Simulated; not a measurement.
Ionisation ladder of thallium, from Tl I to Tl VII. Each ion is in the ground configuration listed by NIST, and IE = E(next ion) - E(this ion). Method: scalar-relativistic Kohn-Sham, PBE, spin-unpolarised, spherical densities, finite nucleus; Fermi nuclear charge, rms radius 5.4759 fm; computed with a radial shooting solver on a logarithmic mesh with Libxc functionals.

\begin{tabular}{lrrrrrrrrr}
species & configuration & E (hartree) & IE, Delta-SCF (eV) & -e(HOMO) (eV) & HOMO & <r> HOMO (bohr) & IE, NIST (eV) & kind & error (eV) \\ \hline
Tl I & [Hg] 6p1 & -20240.6932 & 5.169 & 2.372 & 6p & 3.85 & 6.108 & exp. & -0.939 \\
Tl II & [Hg] & -20240.5032 & 20.769 & 16.300 & 6s & 2.39 & 20.428 & exp. & +0.341 \\
Tl III & [Xe] 4f14 5d10 6s1 & -20239.7400 & 30.126 & 25.360 & 6s & 2.27 & 29.852 & exp. & +0.274 \\
Tl IV & [Xe] 4f14 5d10 & -20238.6328 & 51.790 & 44.319 & 5d & 1.34 & 51.14 & exp. & +0.650 \\
Tl V & [Xe] 4f14 5d9 & -20236.7296 & 67.378 & 59.454 & 5d & 1.30 & 62.6 & exp. & +4.778 \\
Tl VI & [Xe] 4f14 5d8 & -20234.2535 & 83.812 & 75.489 & 5d & 1.26 & 80 & theory & +3.812 \\
Tl VII & [Xe] 4f14 5d7 & -20231.1735 & 101.00 & 92.323 & 5d & 1.23 & 98 & theory & +3.1 \\
\end{tabular}

Reference values: NIST Atomic Spectra Database (exp. = measured, semi-emp. = semi-empirical, theory = theoretical value adopted there). The ionisation energy per charge of the ion left behind rises most, in proportion, at Tl II ([Hg]), from 5.169 to 10.385 eV. Against the entries that are not theoretical the mean signed error is -0.8 % and the largest -15.4 %. Spin polarisation and multiplet splitting are left out, so open shells lie too high by an amount that depends on their filling. Spin-orbit splitting is averaged out at the scalar-relativistic level.

Beside tabulated values, note that spin-unpolarised runs miss the spin-polarisation part of the exchange energy of open shells, and scalar-relativistic runs lack spin-orbit coupling.

Run times: 8 timed runs behind this needed 0.15 to 3.5 s of wall time each (median 0.16 s), on one thread (processor not recorded).
